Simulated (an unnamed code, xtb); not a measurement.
Relaxing a trial structure of CHClOSi−

The starting geometry of this gas-phase doublet has its atoms placed at random.

```yaml
atoms:
  - { symbol: C, position_ang: [-0.4866, -0.2118, -1.5230] }
  - { symbol: Cl, position_ang: [1.8299, 0.2494, 0.3680] }
  - { symbol: O, position_ang: [-1.0934, -0.1730, -0.2558] }
  - { symbol: Si, position_ang: [-0.6381, 1.0430, 1.2685] }
  - { symbol: H, position_ang: [0.1740, -1.3591, -0.9417] }
```

Problem. Guess where an optimisation with r2SCAN-D4/def2-SVPD ends from this start.

Solution. It ends as a structure given below by its coordinates. Distances that change by over a tenth: O3–Si4 (2.00 → 1.75 Å). Contacts that close: C1–H5 (1.45 → 1.14 Å), Cl2–Si4 (2.74 → 2.25 Å).

The energy falls by 2.94 eV over 13 steps:

```tsv
step	E − E(last) (eV)
1	2.938
2	1.283
4	0.681
5	0.482
6	0.337
8	0.019
9	0.006
10	0.003
12	0.000
13	0.000
```

Final geometry (Å):

```xyz
5

C    -0.8305   -0.7830   -1.2875
Cl    1.7831    0.3089    0.7340
O    -1.1005    0.0469   -0.3011
Si   -0.3572    0.9400    1.0131
H     0.2908   -0.9643   -1.2425
```

From the same start GFN2-xTB ends elsewhere, differing in Cl2–Si4 (2.62 against 2.25 Å here).

From so rough a start the end depends on the optimiser's path, so another program may land elsewhere. No frequencies were run, so the end isn't proven a minimum. Open shells are spin-unrestricted. Run with the unnamed code, 2.5 min on 2 threads of Arm Neoverse V1, with other jobs on the host.
